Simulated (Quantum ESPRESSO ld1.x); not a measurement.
Cm69+, configuration [Ar] 3d9. Calculated with ld1.x of Quantum ESPRESSO 7.5: Dirac Kohn-Sham, revPBE, spin-unpolarised, spherical densities, point nucleus; open shells fill j = l - 1/2 first.

Spin-orbit splittings of the eigenvalues, e(l+1/2) - e(l-1/2), with zeta = 2 splitting/(2l+1) and mean radii in bohr:

shell  occ.  splitting (eV)  zeta (eV)  <r> j=l-1/2  <r> j=l+1/2
2p        6            4779       3186      0.04239      0.05310
3p        6               ?          ?       0.1258       0.1434
3d        9           239.4      95.78       0.1228       0.1279

Estimate the 3p splitting.

Answer. 1180 eV (zeta = 786.5 eV).

The calculation behind this needed 0.77 s of wall time on one thread (processor not recorded).
